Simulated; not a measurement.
Total energies of ZrCp2MeH (C11H14Zr) from the program at PBE0-D4/def2-SVP, gas phase (1 Eh = 27.2114 eV = 2625.5 kJ/mol). The reference geometry is relaxed at r2SCAN-D4/def2-SVP.

```csv
atom,x (Å),y (Å),z (Å)
Zr1,-0.2201,-0.0767,0.2387
C2,0.9266,-2.2465,0.8578
C3,1.4741,-1.2481,1.7097
C4,2.1824,-0.3263,0.8943
C5,2.0844,-0.7653,-0.4597
C6,1.3138,-1.9578,-0.4773
H7,0.3020,-3.0838,1.1742
H8,1.3683,-1.1990,2.7925
H9,2.7211,0.5556,1.2449
H10,2.5465,-0.2873,-1.3248
H11,1.0464,-2.5369,-1.3618
C12,-1.8509,1.7841,-0.2999
C13,-1.1838,1.4795,-1.5143
C14,0.1886,1.8062,-1.3520
C15,0.3598,2.3395,-0.0391
C16,-0.9032,2.3335,0.6073
H17,-2.9087,1.6137,-0.0908
H18,-1.6380,1.0463,-2.4054
H19,0.9653,1.7062,-2.1114
H20,1.2963,2.7026,0.3866
H21,-1.1108,2.6814,1.6183
C22,-1.8021,-1.4405,-0.5615
H23,-2.6037,-1.0763,-1.2215
H24,-2.2276,-1.4322,0.4811
H25,-1.5908,-2.4935,-0.7991
H26,-0.7358,0.1219,2.0133
```

| state | geometry | energy (Eh) |
| --- | --- | --- |
| charge 0 singlet | reference | -473.88837 |
| charge 1 doublet | reference | -473.57885 |
| charge -1 doublet | reference | -473.87420 |
| free Zr atom (triplet) | – | -46.86982 |
| free C atom (triplet) | – | -37.76066 |
| free H atom (doublet) | – | -0.50029 |

In the def2 sets Zr takes a core potential; there is no spin–orbit coupling.

Q: Work out the vertical ionisation energy to the doublet.

A: E(charge 1 doublet) − E(charge 0 singlet) = -473.57885 − (-473.88837) = 0.30952 Eh = 8.42 eV. For comparison, −ε of the highest occupied level is 6.76 eV at this level, 1.66 eV less.

Q: Work out the vertical electron affinity, to the doublet.

A: E(charge 0 singlet) − E(charge -1 doublet) = -473.88837 − (-473.87420) = -0.01417 Eh = -0.39 eV; negative, so the extra electron isn't bound. The basis lacks diffuse functions, which makes affinities too small.

Q: Give the fundamental gap IE − EA, the Mulliken electronegativity (IE + EA)/2 and the hardness (IE − EA)/2.

A: From the values in Eh: IE − EA = 0.30952 − (-0.01417) = 0.32369 Eh = 8.81 eV; (IE + EA)/2 = 4.02 eV; (IE − EA)/2 = 4.40 eV. The HOMO–LUMO gap of the same run is 5.76 eV, 3.05 eV smaller than the fundamental gap.

Q: What is the binding energy per atom against free atoms?

A: Atoms: 1 × (-46.86982) + 11 × (-37.76066) + 14 × (-0.50029) = -469.24114 Eh. Binding: -469.24114 − (-473.88837) = 4.64723 Eh = 126.46 eV, or 4.86 eV for each of 26 atoms (no zero-point energy, no counterpoise term).

At PBE0-D4/def2-SVP the highest occupied level of the charge -1 doublet lies above zero (up to 1.91 eV). By energy differences it is unbound by 0.39 eV (vertical, to the charge 0 singlet, at PBE0-D4/def2-SVP) and held by the finite basis.

Timing: 3 timed runs behind this (PBE0-D4/def2-SVP single point; inputs of 26 atoms) needed 11 to 78 s of wall time each, on 4 threads of Arm Neoverse V2. Launch command: `dft run in.yaml --threads 4 --pin off --events-out ev --progress --plain --max-ram 6963MiB`. The hosts were shared, and the program was a development build.
